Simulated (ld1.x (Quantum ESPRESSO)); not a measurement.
# Configuration tests for carbon (ultrasoft)

ld1.x (Quantum ESPRESSO) 7.5 input, shortened:

```
&input
   title='C', zed=6., rel=1, dft='PBE', iswitch=3,
   config='[He] 2s2 2p1 3d-2'
 /
 &inputp
   pseudotype=3, tm=.true., lloc=-2, rcloc=1.95,
   nlcc=.true., rcore=0.95,
   which_augfun='PSQ', rmatch_augfun_nc=.true.
 /
6
2S  1  0   2.00   0.00  1.00  1.05  0.0
2S  1  0   0.00  -1.20  1.00  1.05  0.0
2P  2  1   1.00   0.00  1.95  2.60  0.0
2P  2  1   0.00  -0.55  1.95  2.60  0.0
3D  3  2  -2.00   0.25  2.55  2.95  0.0
3D  3  2  -2.00   0.65  2.55  2.95  0.0
 &test
   configts(1)='2s2 2p1'
 /
```

Energies are relative to the spin-unpolarised reference configuration 2s2 2p1; without spin polarisation the order of configurations can differ from experiment.

Its overlap operator is not positive definite in a basis up to 400 Ry (lowest eigenvalue s -0.03), so the file is unfit for use: the generalised eigenproblem breaks down once the basis is large enough, and its test numbers describe a broken file.

```tsv
valence configuration	charge	ΔE all-electron (eV)	error AE − PS (meV)
2s2 2p2	0	-10.862	+38
2s2 2p0	+2	24.156	+65
2s1 2p0	+3	72.350	+182
2s1 2p2	+1	8.754	+6.2
2s2 2p2.3	-0.3	-12.020	+54
2s2 2p1.5	+0.5	-6.898	+12
2s1 2p3	0	-2.384	+69
```

Levels in the configuration 2s2 2p1.5:

| level | all-electron (eV) | pseudo (eV) |
| --- | --- | --- |
| 2s | -19.376 | -19.399 |
| 2p | -10.721 | -10.763 |

The ghost test of this file was not conclusive.

Time and hardware: the calculation behind this took 1.4 s (wall time) on one thread (processor not recorded).
